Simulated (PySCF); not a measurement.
ThSe: f occupation and spin

Unrestricted PBE0; basis Th ANO-RCC-VDZP, Se ANO-RCC-VDZP; spin-free X2C with a Gaussian nucleus; PySCF 2.14. The search starts from ions with several 5f fillings and holds each by maximum overlap.

The lowest solution of each spin and filling, followed along the bond (rough minima from three points):

| 2Ms+1 | 5f population | ⟨S²⟩ at the start | R at minimum (Å) | Te (eV) |
| --- | --- | --- | --- | --- |
| 1 | 0.21 | 0.00 | 2.51 | 0.00 |
| 3 | 0.21 | 2.01 | 2.54 | 0.10 |

Solutions at the starting distance of 2.489 Å, counted from the lowest; the search is not exhaustive:

```tsv
2Ms+1	5f population	E (eV)	⟨S²⟩	⟨Lz²⟩	μ (D)
1	0.21	0.00	0.00	0.0	-4.72
3	0.21	0.12	2.01	4.0	-6.03
1	0.21	0.71	1.00	4.0	-5.67
3	0.32	1.01	2.01	1.1	-4.50
1	0.33	1.19	1.01	1.4	-4.97
3	0.95	3.26	2.03	0.0	-6.60
1	0.92	3.65	1.00	0.0	-6.27
3	1.18	3.70	2.01	9.0	-6.43
3	1.15	3.80	2.03	4.0	-6.64
1	1.16	4.01	1.01	4.0	-6.54
1	1.18	4.09	1.00	9.0	-6.06
```

Partly filled real f orbitals mix terms, so no term symbols are given. A population far from a whole number shows f orbitals mixing with d and ligand orbitals, not a clean configuration. A positive dipole means Th(−)Se(+).

These are scalar-relativistic numbers at best; spin–orbit coupling would shift them, the dissociation energy most. Counting both spins, an empty level lies below a filled one in some of these solutions, because spin and occupation are held.

The PySCF run behind this (2 atoms in its input) took 3.9 min of wall time on 4 threads of Arm Neoverse V1. The host was shared with other jobs.
